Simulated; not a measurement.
The francium ion Fr4+, configuration [Hg] 6p3.

All-electron calculation, scalar-relativistic Kohn-Sham, LB94 model potential, spin-polarised, spherical densities, finite nucleus; open shells are filled with parallel spins first (spin-orbit coupling, left out, can overturn this in heavy ions); Fermi nuclear charge, rms radius 5.6951 fm. Program: a radial shooting solver on a logarithmic mesh with Libxc functionals.

Energy parts (hartree):
kinetic: 27959.3327
electron-nucleus: -60844.1200
Hartree: 9066.2244
(The LB94 potential has no energy functional, so no total or exchange-correlation energy is given.)

Orbitals (lengths in bohr, moments of r in powers of bohr):
| orbital | occ. | eigenvalue (hartree) | <1/r> | <r^2> |
|---|---|---|---|---|
| 1s up | 1 | -3736.443 | 111.5 | 0.0003048 |
| 1s down | 1 | -3736.443 | 111.5 | 0.0003048 |
| 2s up | 1 | -685.7866 | 26.24 | 0.004585 |
| 2s down | 1 | -685.7841 | 26.24 | 0.004585 |
| 2p up | 3 | -580.4584 | 22.54 | 0.003991 |
| 2p down | 3 | -580.4549 | 22.54 | 0.003991 |
| 3s up | 1 | -170.7966 | 9.702 | 0.02939 |
| 3s down | 1 | -170.7938 | 9.702 | 0.02939 |
| 3p up | 3 | -141.0992 | 8.651 | 0.03090 |
| 3p down | 3 | -141.0965 | 8.651 | 0.03090 |
| 3d up | 5 | -112.9906 | 8.081 | 0.02563 |
| 3d down | 5 | -112.9883 | 8.081 | 0.02563 |
| 4s up | 1 | -42.68624 | 4.198 | 0.1385 |
| 4s down | 1 | -42.68286 | 4.198 | 0.1385 |
| 4p up | 3 | -33.00187 | 3.740 | 0.1598 |
| 4p down | 3 | -32.99935 | 3.739 | 0.1598 |
| 4d up | 5 | -22.45509 | 3.379 | 0.1761 |
| 4d down | 5 | -22.45320 | 3.379 | 0.1761 |
| 4f up | 7 | -10.99775 | 3.029 | 0.1847 |
| 4f down | 7 | -10.99574 | 3.029 | 0.1847 |
| 5s up | 1 | -9.99311 | 1.858 | 0.6225 |
| 5s down | 1 | -9.98660 | 1.857 | 0.6237 |
| 5p up | 3 | -7.09128 | 1.600 | 0.7986 |
| 5p down | 3 | -7.08942 | 1.597 | 0.8023 |
| 5d up | 5 | -3.90278 | 1.288 | 1.184 |
| 5d down | 5 | -3.91536 | 1.282 | 1.194 |
| 6s up | 1 | -2.70439 | 0.7848 | 3.097 |
| 6s down | 1 | -2.73613 | 0.7932 | 3.037 |
| 6p up | 3 | -2.00735 | 0.6416 | 4.461 |
| 6p down | 0 | -2.01885 | 0.6545 | 4.337 |

The highest occupied level is 6p up at -54.623 eV. The configuration is held as typed, so some empty levels lie below it. For comparison, the ionisation energy in NIST's Atomic Spectra Database is 50 eV (theoretical). In exact Kohn-Sham theory the highest level is minus the ionisation energy, but local and semilocal functionals leave it too shallow, through self-interaction and a potential that decays too fast; potentials with the right tail come closer.

Run time: the calculation behind this needed 0.39 s (wall time) on one thread (processor not recorded).
